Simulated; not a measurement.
Q: All-electron atom: Rf in [Rn] 5f14 6d2 7s2. All-electron calculation, scalar-relativistic Kohn-Sham, PBE, spin-unpolarised, spherical densities, point nucleus; hard spherical wall at 4 bohr. Program: a radial shooting solver on a logarithmic mesh with Libxc functionals. Some entries of the table are withheld. Estimate them.

orbital  occ.  eigenvalue (hartree)  r(max) (bohr)
1s          2                   (1)       0.006308
2s          2             -1142.948        0.03932
2p          6             -896.6623        0.03521
3s          2             -299.1786         0.1126
3p          6             -232.7461         0.1191
3d         10             -186.6704        0.09805
4s          2             -81.30215            (2)
4p          6             -59.77128            (3)
4d         10             -42.20834         0.2764
4f         14             -24.91420         0.2350
5s          2             -19.01331         0.5041
5p          6             -12.03821         0.5696
5d         10              -5.90312         0.6318
6s          2              -2.53672          1.044
6p          6              -0.92982          1.288
5f         14              -0.32336         0.7418
7s          2               0.18584          2.458
6d          2               0.25235          1.904
7p          0               0.68343          2.782
6f          0               1.10360          2.700
7d          0               1.51078          3.073

A: 
(1) 1s eigenvalue (hartree): -5817.706
(2) 4s r(max) (bohr): 0.2497
(3) 4p r(max) (bohr): 0.2740

The run behind this needed 0.34 s of wall time on one thread (processor not recorded).
